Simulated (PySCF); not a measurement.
## Tm(NCS)2 at several levels of theory

Computed with PySCF 2.14.0 (density fitting, no spin-orbit coupling) at the geometry relaxed with PBE0:

```xyz
7
Tm(NCS)2 (singlet in the valence; each metal's 4f electrons, 13 of them, lie in its core potential, out of spins and levels)
Tm    0.0000    0.0000    0.1816
N     2.2802    0.0000    0.4849
C     3.4649    0.0000    0.6710
S     5.0380    0.0000    0.9154
N    -2.2802    0.0000    0.4849
C    -3.4649    0.0000    0.6710
S    -5.0380    0.0000    0.9154
```

```csv
level,basis,state,HOMO (eV),gap (eV),charge on Tm1 (e),population of f-type functions on Tm1 (polarisation alone where 4f lies in the core),dipole about the centre of mass (D),largest force component (eV/Å)
PBE0,"Tm lcecp-0-SVP with ECP59, N def2-SVP, C def2-SVP, S def2-SVP",singlet,–,–,1.10,0.02,2.71,0.02
r2SCAN,the same,singlet,–,–,1.09,0.02,2.70,0.53
PBE0,"Tm lcecp-0-TZVP with ECP59, N def2-TZVP, C def2-TZVP, S def2-TZVP",singlet,–,–,1.44,0.02,2.74,0.84
```

In the lcecp rows the 4f levels are missing from HOMO and gap, and the state counts the valence alone.

Charges are Mulliken's, which hang on the basis. The relaxation used the grid (50, 194), these runs (75, 302) or, all-electron (x2c bases, spin-free X2C Hamiltonian), (99, 590).

**Question.** What does B3LYP with Tm lcecp-0-SVP with ECP59, N def2-SVP, C def2-SVP, S def2-SVP give here?

**Answer.** state singlet, charge on Tm1 (e) 1.03, population of f-type functions on Tm1 (polarisation alone where 4f lies in the core) 0.02, dipole about the centre of mass (D) 2.65, largest force component (eV/Å) 0.25. Time: 7.3 s on 2 threads of Arm Neoverse V1, on a shared host, from an already converged density.

An lcecp potential fixes the number of 4f electrons, so in runs with it no electron can move into or out of that shell.
